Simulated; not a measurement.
The numbers below are computed, except where a source is named.
The nuclear charge of the plutonium ion Pu2+ is varied continuously with 92 electrons held in [Rn] 5f6. Code: a radial shooting solver on a logarithmic mesh with Libxc functionals. Model: Dirac Kohn-Sham, LDA (Slater exchange, Perdew-Wang correlation), spin-unpolarised, spherical densities, finite nucleus; open shells are shared between the two j in proportion to 2j + 1; Fermi nuclear charge, rms radius 5.8948 fm. By the Hellmann-Feynman theorem dE/dZ = E(electron-nucleus)/Z, the electronic potential at the nucleus (averaged over a nucleus of fixed radius).

| Z | E (hartree) | E(electron-nucleus)/Z (hartree) | HOMO | e(HOMO) (eV) | <r> HOMO (bohr) |
|---|---|---|---|---|---|
| 93 | -28844.5982 | -801.967 | 5f7/2 | -4.029 | 1.726 |
| 93.2 | -29005.3004 | -805.056 | 5f7/2 | -5.808 | 1.631 |
| 93.4 | -29166.6206 | -808.147 | 5f7/2 | -7.820 | 1.559 |
| 93.6 | -29328.5595 | -811.243 | 5f7/2 | -10.019 | 1.502 |
| 93.8 | -29491.1181 | -814.345 | 5f7/2 | -12.377 | 1.454 |
| 94 | -29654.2977 | -817.453 | 5f7/2 | -14.872 | 1.412 |
| 94.2 | -29818.0998 | -820.569 | 5f7/2 | -17.491 | 1.376 |
| 94.4 | -29982.5259 | -823.693 | 5f7/2 | -20.222 | 1.344 |
| 94.6 | -30147.5776 | -826.826 | 5f7/2 | -23.057 | 1.314 |
| 94.8 | -30313.2567 | -829.967 | 5f7/2 | -25.990 | 1.288 |
| 95 | -30479.5649 | -833.117 | 5f7/2 | -29.016 | 1.263 |

The central difference of E at Z = 94 is -817.454 hartree, to compare with the third column; the second derivative is -15.6 hartree.

Cost: 11 timed runs behind this took 0.25 to 0.28 s of wall time each (median 0.27 s), on one thread (processor not recorded).
